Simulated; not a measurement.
# Competing steps

Reactants: CH₇NSSi ([CH3][NH][SiH2][SH]) (brackets give SMILES or just the links). Saddle points were found for several chosen steps; others may exist. Gas-phase electronic energies, without zero-point energy, by CCSD(T) at an estimated basis limit (MP2 extrapolated from triple and quadruple zeta, plus CCSD(T) − MP2 in triple zeta); the program, def2-TZVPP and QZVPP, frozen cores, on PBE0-D4/def2-TZVP structures. Extrapolation: Hartree–Fock as exp(−7.88 √X), correlation as X^−2.97. No counterpoise correction.

(1) Rank the steps by the energy of their saddle points, lowest first, and give each saddle's height above the lowest. (Judge from chemistry; the value comes from the calculation.)
A. 1,2-elimination, to CH₅N ([CH3][NH2]) + SiH₂S ([SiH2][S]), still joined by a dative N–Si bond (breaks or loosens H–S, N–Si; forms H–N)
B. 1,2-elimination, to CH₅NSi ([CH3][N][SiH2]) + H₂S (breaks or loosens H–N, S–Si; forms H–S)

(2) Does the lowest of these saddles lead to the lowest end structure (the products still in contact)? (A judgement: the text doesn't fix the answer.)

No T1 diagnostic of these runs exceeds 0.016.

For scale, one of the runs: CCSD(T)/def2-TZVPP, 244 basis functions, launched by `dft run in.yaml --threads 4 --pin off --events-out ev --progress --plain --max-ram 9574MiB`. The run took 99 s on 4 CPU threads of an Arm Neoverse V2 (shared host), with 4.6 GiB of host memory at its peak.

Results:

(1) By the calculation: A (0.00 kcal/mol), B (44.94 kcal/mol). Heights count from the lowest.

The lowest of these saddles lies at 26.55 kcal/mol relative to the reactant.

(2) By the calculation: Yes. Relative to the reactant, the ends lie at 7.18 (CH₅N ([CH3][NH2]) + SiH₂S ([SiH2][S])); 64.29 (CH₅NSi ([CH3][N][SiH2]) + H₂S) kcal/mol.
